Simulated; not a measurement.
Species: the beryllium ion Be+. Configuration: 1s1.75 2s1 3s0.25 (fractional occupations, a model configuration).

Method: scalar-relativistic Kohn-Sham, BLYP, spin-polarised, spherical densities, finite nucleus; open shells are filled with parallel spins first; Fermi nuclear charge, rms radius 2.519 fm; computed with a radial shooting solver on a logarithmic mesh with Libxc functionals.

Energy parts (hartree):
part                     energy
total                 -13.25232
kinetic                13.21989
electron-nucleus      -29.13738
Hartree                 4.94953
exchange-correlation   -2.28436

Orbitals (lengths in bohr, moments of r in powers of bohr; r(90%) holds 90 % of the orbital's charge):
orbital  occ.  eigenvalue (hartree)  r(90%)
1s up       1              -4.78357   0.734
1s down  0.75              -4.64853   0.745
2s up       1              -0.61060    3.24
3s up    0.25              -0.17507    8.56

The highest occupied level is 3s up at -4.764 eV. Spin moment in Bohr magnetons: 1.5. The spin density at the nucleus is 6.074 e/bohr^3 (1s 4.858, 2s 1.166, 3s 0.050). The electron density at the nucleus is 32.87 e/bohr^3 (large components only).

Empty levels of this run are not shown, since the potential may be unsettled where no density lies.

Time and hardware: the calculation behind this took 0.29 s on one thread (processor not recorded).
